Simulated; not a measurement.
Reactions of `CC1(C)C=N1`.

Program: an electronic-structure code. Geometries: PBE0-D4/def2-TZVP. ΔE: electronic, gas phase. CCSD(T)/CBS adds triple-zeta CCSD(T) − MP2 to the extrapolated MP2 energy (def2 sets, frozen cores). This one scheme is used for every species. DFT in def2-TZVPP. B3LYP here is the variant with VWN-RPA as its local correlation; programs differ in this. Triplets are unrestricted, without spin–orbit coupling. Elements past krypton have def2 core potentials. For Sn outer-core shells are correlated without core-valence functions, which leaves a few kJ/mol of doubt a bond. Each species was taken in one conformer, which may not be the lowest.

```csv
reaction,B3LYP-D4 (kJ/mol),ωB97M-V (kJ/mol),B2PLYP (kJ/mol),r2SCAN-D4 (kJ/mol),CCSD(T)/CBS(def2) (kJ/mol)
`CC1(C)C=N1` → `CC1C=N1` + `[CH2]` (triplet),441,452,439,428,451
`CC1(C)C=N1` + `[NH2][AlH][OH]` → `[CH3][Al]([NH2])[OH]` + `CC1C=N1`,-30,-30,-31,-32,-29
`CC1(C)C=N1` → `CC1CC1=N`,-19,-15,-14,-19,-8
`CC1(C)C=N1` + `C[NH][SnH2][OH]` → `C[NH][SnH2][O]C` + `CC1C=N1`,66,72,70,72,74
`CC1(C)C=N1` + H₂ → `CC1C=N1` + CH₄,-57,-55,-61,-54,-53
`CC1(C)C=N1` → `C=NC(=C)C`,-83,-65,-74,-68,-67
`CC1(C)C=N1` → `CCC1=NC1`,-10,-7,-10,-8,-5
```

Largest T1 diagnostic: 0.013, for `C[NH][SnH2][OH]`.

Wall times of runs on species here: PBE0-D4/def2-TZVP vibrational analysis (7 runs), 0.15 s to 2.2 min each. They ran on 2 to 4 threads of various AMD EPYC, Arm Neoverse and Intel Xeon processors (where recorded). Some shared hosts; development build.
